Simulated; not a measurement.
The gradient vanishes at this geometry of AsH4.

```xyz
5

As     0.0000     0.0000     0.0000
H      1.4642     0.0000    -0.4512
H      0.0000     1.4642     0.4512
H     -1.4642     0.0000    -0.4512
H      0.0000    -1.4642     0.4512
```
Charge 0, spin multiplicity 2.

### Question
Minimum or saddle, according to frozen-core CCSD(T)/def2-TZVP, unrestricted?

### Answer
First-order saddle, 1300i cm⁻¹. Modes (cm⁻¹): 1300i, 897, 951, 951, 1274, 1823, 2062, 2062, 2179. The lowest imaginary mode moves mainly H2, H3, H4, H5. Stepping along it and relaxing lowers the energy by 20.0 kcal/mol: the bonds are kept, in a shape that is four-coordinate with largest angles of 173° and 97° (that point against this one: As–H 1.51/1.65 against 1.53 Å; sorted bond angles differing by up to 49°), and the point group is then C2v (minimum). At the final point <S²> of the reference = 0.80.
